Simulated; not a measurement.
Calculated with an electronic-structure code (gas phase, PBE0-D4/def2-TZVP geometries, no zero-point term in ΔE). CBS: MP2 limit from def2 TZ/QZ plus the TZ coupled-cluster correction, frozen cores. Functionals use def2-TZVPP. B3LYP here is the variant with VWN-RPA as its local correlation; programs differ in this. For Br, Se outer-core shells are correlated without core-valence functions, which leaves a few kJ/mol of doubt a bond. Scalar relativity is left out up to krypton. One conformer a species, not always the lowest.

Consider the redistribution: `FC1([SeH])C[SiH2]1` + `N[SiH](F)Br` → `N[SiH](F)[SeH]` + `FC1(Br)C[SiH2]1`.

```
             level  ΔE (kcal/mol)  difference from CCSD(T)/CBS
            PBE-D4           12.1                         -1.5
         r2SCAN-D4           12.9                         -0.7
           PBE0-D4           12.8                         -0.8
          B3LYP-D4           12.9                         -0.7
           ωB97X-V           13.4                         -0.2
           ωB97M-V           13.6                          0.0
            B2PLYP           13.3                         -0.3
              PBE0           12.7                         -0.9
             B3LYP           12.6                         -1.0
     HF/def2-TZVPP           14.1                          0.5
SCS-MP2/def2-TZVPP           13.9                          0.3
   CCSD/def2-TZVPP           13.6                          0.0
     HF/def2-QZVPP           14.2                          0.6
SCS-MP2/def2-QZVPP           14.1                          0.5
     MP2/CBS(def2)           14.3                          0.7
    CCSD/CBS(def2)           13.8                          0.2
       CCSD(T)/CBS           13.6                            0
```

Largest T1 diagnostic among the species: 0.012.

From PBE to PBE0 (25 % exact exchange), in def2-TZVPP and without D4, ΔE moves by +0.7 kcal/mol.

CCSD(T)/CBS has its own doubt, a few kJ/mol and more with outer-core shells, so smaller differences from it don't rank the levels.

Wall times of runs on species here (7 to 10 atoms): PBE-D4/def2-TZVPP single point (4 runs), 2.2 to 3.2 s each on 2 to 4 threads; B97M-V/def2-TZVPP single point (3 runs), 6.5 to 12 s each on 2 to 4 threads; CCSD(T)/def2-QZVPP single point, 13 s on one NVIDIA H100 GPU, with 2 threads; CCSD(T)/def2-TZVPP single point (4 runs), 2.3 s to 4.7 min each on 2 to 4 threads, plus one NVIDIA H100 GPU for one of the runs. They ran on various AMD EPYC and Arm Neoverse processors (where recorded). Some hosts and some GPUs were shared, and the program was a development build.
